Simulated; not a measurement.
One start relaxed at several levels (unnamed code in def2-TZVP; the program runs unrestricted): NTi, multiplicity 4.

```xyz
2

Ti     0.0455    -0.0082    -0.8530
N     -0.0455     0.0082     0.8530
```
Charge 0, spin multiplicity 4.

Bonds are judged by distance (1.2 times the sum of covalent radii, 1.32 for bridging hydrogen, 1.5 where pieces are held stiffly; atoms across a flat four-ring of two O, N, S or halogen bridges, and doubly bridged s-block atoms, are not joined).

The multiplicity alone is fixed; the levels may sit in different spatial states.

```csv
level,first stationary point,lowering from it (kcal/mol),final structure,point group,N–Ti bonds (Å),lowest mode (cm⁻¹),"rough cost (core-s, shared machine)"
PBE,minimum,0.0,same bonds,C∞v,1.665,948,100
r2SCAN,minimum,0.0,same bonds,C∞v,1.658,973,300
B3LYP (VWN5),minimum,0.0,same bonds,C∞v,1.662,977,90
PBE0,minimum,0.0,same bonds,C∞v,1.646,1004,100
```

At the end point <S²> = 3.76.
PBE: At this level the state lies 37.8 kcal/mol above the end found at multiplicity 2.
r2SCAN: At this level the state lies 28.4 kcal/mol above the end found at multiplicity 2.
B3LYP (VWN5): At this level the state lies 30.9 kcal/mol above the end found at multiplicity 2.
PBE0: At this level the state lies 29.8 kcal/mol above the end found at multiplicity 2.
